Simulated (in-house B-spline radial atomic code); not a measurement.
Response of Lr⁺ as one setting changes: the radius of a hard wall (bohr). Method: LDA VWN5. A dash marks a strongly mixed or unbound state. A box has no continuum, so excitations may lie above minus the highest level. Computed with an all-electron radial atomic-structure program (B-spline basis): linear response of the closed shell [Rn] 5f14 7s2 with the functional's adiabatic kernel; scalar-relativistic (spin-free one-electron X2C), finite nucleus, no spin-orbit coupling, no double excitations, S, P, D and F terms only; shells from n = 5 respond. Only terms of natural parity with L up to 3 were computed.

Spin-orbit coupling is strong here, so these LS terms don't match observed levels.

| radius of a hard wall (bohr) | lowest 1P (eV) | lowest 3P, Tamm-Dancoff (eV) | minus highest occupied level (eV) | α (bohr³) |
| --- | --- | --- | --- | --- |
| 4.5 | 7s → 7p 11.414 | 7s → 7p 9.805 | 7.085 | 16.62 |
| 5.5 | 7s → 7p 8.690 | 7s → 7p 7.029 | 10.207 | 26.78 |
| 6.5 | ? | ? | ? | ? |
| 8 | ? | ? | ? | ? |
| 10 | 7s → 7p 6.254 | 7s → 7p 5.069 | 11.679 | 46.6 |
| 15 | 7s → 7p 6.188 | 7s → 7p 5.041 | 11.683 | 46.96 |

Problem. What belongs in the row for 6.5?

Solution. lowest 1P (eV): 7s → 7p 7.377; lowest 3P, Tamm-Dancoff (eV): 7s → 7p 5.871; minus highest occupied level (eV): 11.215; α (bohr³): 35.86.

Problem. What belongs in the row for 8?

Solution. lowest 1P (eV): 7s → 7p 6.558; lowest 3P, Tamm-Dancoff (eV): 7s → 7p 5.250; minus highest occupied level (eV): 11.610; α (bohr³): 43.76.

Run times: 6 timed runs behind this needed 0.9 to 1.2 s of wall time each (median 1 s), on one thread of AMD EPYC 9R14 (Zen 4). The hosts were shared with other jobs.
